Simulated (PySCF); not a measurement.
**Vertical ionisation of several complexes**

Computed with PySCF 2.14.0, TPSS, def2-SVP on the ligands and scalar-relativistic core potentials on the metal (def2; Stuttgart 1997 for actinides; CRENBL for Ra), no spin-orbit coupling, vacuum. One electron is taken off at the relaxed geometry; the lower of the one or two spin states computed is given. Charges are Mulliken's.

| compound | state | point group | M–first ligand (Å) | ionisation energy (eV) | −ε(HOMO) (eV) | state after | change of charge on M (e) | spin on M after (e) |
| --- | --- | --- | --- | --- | --- | --- | --- | --- |
| Th(CH3)4 | singlet | S4, nearly Td | 2.462 | 7.99 | 5.58 | doublet | -0.02 | 0.22 |
| BiF3 | singlet | C3v | 2.037 | 11.63 | 8.15 | doublet | 0.39 | 0.12 |
| Ac(HCS2)3 | singlet | D3 | 3.029 | 8.40 | 6.44 | doublet | 0.14 | -0.01 |
| OsO2Cl2 | singlet | C2v | 1.708 | 9.65 | 6.53 | doublet | 0.21 | 0.54 |

What follows for compound At(CH3)2H3, state singlet, point group C2v, M–first ligand (Å) 2.461?

ionisation energy (eV): 7.31, −ε(HOMO) (eV): 4.74, state after: doublet, change of charge on M (e): -0.01, spin on M after (e): -0.03.

One start shape was tried for each compound. Distances are means of the shortest metal–ligand contacts. Open shells may have lower solutions than those found. Not shown here to be minima: Th(CH3)4, At(CH3)2H3, BiF3, Ac(HCS2)3, OsO2Cl2. Where the spin on M lies well between 0 and 1 the hole is shared, which such functionals overdo.

Run times: 15 timed runs behind this (inputs of 4 to 17 atoms) took 2.3 s to 8 min of wall time each (median 29 s), on 2 to 4 threads of various Arm Neoverse and Intel Xeon processors. The hosts were shared with other jobs, which can slow a run.
